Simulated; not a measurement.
Relaxation of a periodic cell of 33 atoms, MgH20Cl2O10 (contents 10 H2O + 1 Mg + 2 Cl, density as packed 0.96 g/cm³ with natural masses), to a largest force component of 0.3 eV/Å in at most 15 steps.

The calculation used DFT PBE-D3(BJ), scalar-relativistic, plane waves, PAW. Settings: accuracy low, cutoff 420 eV, k mesh 1x1x1, fermi-dirac smearing 0.02 eV, no spin polarisation.

```xyz
33
Lattice="7.8068 0.0000 0.0000 0.0000 7.8068 0.0000 0.0000 0.0000 7.8068" Properties=species:S:1:pos:R:3
O 5.857 7.911 4.865
H 5.669 8.024 3.921
H 5.079 7.444 5.204
O 5.826 1.840 7.900
H 6.024 1.104 7.302
H 5.900 2.625 7.337
O 1.610 1.487 3.979
H 1.539 2.275 3.419
H 1.657 0.755 3.347
O 5.597 4.960 0.684
H 5.954 4.315 0.056
H 4.852 5.359 0.211
O 5.705 4.810 3.885
H 6.428 5.455 3.870
H 5.458 4.758 4.820
O 0.767 4.449 7.188
H 0.606 5.308 7.604
H 0.038 3.895 7.505
O 2.985 2.043 0.375
H 3.098 2.984 0.577
H 3.582 1.891 -0.372
O 3.781 6.782 2.576
H 4.585 7.221 2.262
H 3.674 6.029 1.976
O 1.181 7.509 7.065
H 1.285 6.852 6.361
H 0.553 7.099 7.677
O 3.432 3.763 4.362
H 3.449 4.540 3.784
H 3.414 3.014 3.748
Mg 1.313 4.732 2.164
Cl 7.353 0.120 1.818
Cl 6.447 2.364 5.083
```

**Question.** Where does it end, and by what steps?

**Answer.** It did not converge within its limit. Limits of this set-up: coarse k mesh, low accuracy level. After 14 steps the energy has fallen by 12.202 eV; O28 moved furthest, 1.46 Å. Joined: O16–Mg31, O22–Mg31, O28–Mg31, Mg31–Cl32.

| step | energy less start (eV) | largest force component (eV/Å) | accepted |
| --- | --- | --- | --- |
| 0 | 0.0000 | 1.217 | yes |
| 1 | -1.3358 | 2.132 | yes |
| 2 | -2.5250 | 3.258 | yes |
| 3 | -3.9415 | 2.419 | yes |
| 4 | -5.4752 | 1.861 | yes |
| 5 | -6.6613 | 1.535 | yes |
| 6 | -7.8646 | 1.862 | yes |
| 7 | -8.9181 | 2.291 | yes |
| 8 | -9.9501 | 1.382 | yes |
| 9 | -10.6231 | 0.947 | yes |
| 10 | -11.2447 | 0.656 | yes |
| 11 | -11.6002 | 0.921 | yes |
| 12 | -11.8627 | 1.063 | yes |
| 13 | -12.0604 | 0.789 | yes |
| 14 | -12.2022 | 0.691 | yes |

```xyz
33
Lattice="7.8068 0.0000 0.0000 0.0000 7.8068 0.0000 0.0000 0.0000 7.8068" Properties=species:S:1:pos:R:3
O 5.451 7.407 4.911
H 6.084 8.124 4.697
H 4.613 7.879 5.076
O 5.679 1.840 7.824
H 6.224 1.160 8.265
H 6.213 2.074 7.010
O 1.898 1.694 3.957
H 1.129 1.990 4.521
H 1.491 1.087 3.298
O 4.967 4.849 0.359
H 5.503 4.033 0.466
H 5.136 5.141 -0.557
O 5.166 4.710 3.999
H 5.376 5.645 4.230
H 5.856 4.155 4.435
O 1.169 4.703 8.098
H 1.081 5.454 7.445
H 0.963 3.872 7.620
O 2.910 1.923 0.446
H 3.045 2.806 0.868
H 3.821 1.758 0.090
O 3.489 6.498 1.870
H 3.604 7.452 1.695
H 4.253 6.024 1.434
O 1.363 7.040 6.849
H 1.072 7.448 6.017
H 1.195 7.716 7.539
O 2.690 4.092 3.144
H 3.604 4.270 3.528
H 2.405 3.160 3.417
Mg 1.783 5.445 2.053
Cl 8.084 -0.620 2.378
Cl 7.378 2.889 5.576
```

Time of the run: 68 s on 1 thread of Arm Neoverse V1, on a shared host, peak memory 0.46 GiB.
